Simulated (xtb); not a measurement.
xtb was given this input:
```
$ xtb mol.xyz --gfn 2 --uhf 1 --opt vtight --json

# file mol.xyz
7

C     -0.57479099     0.27646889     0.02656409
C      0.90812180     0.13453210     0.04647604
Cl    -1.33494610    -1.29217738     0.03342053
H     -0.91914505     0.86418529     0.87469833
H     -0.92285808     0.85432085    -0.91960343
H      1.33392105    -0.40423443     0.88443597
H      1.28454779    -0.41462049    -0.95744775
```

**Question.** What does this run give for the total energy at the end of the optimisation, dipole moment?

**Answer.** 
| Item | Value |
|---|---|
| total energy at the end of the optimisation | -10.7819 Eh |
| dipole moment | 1.95 D |
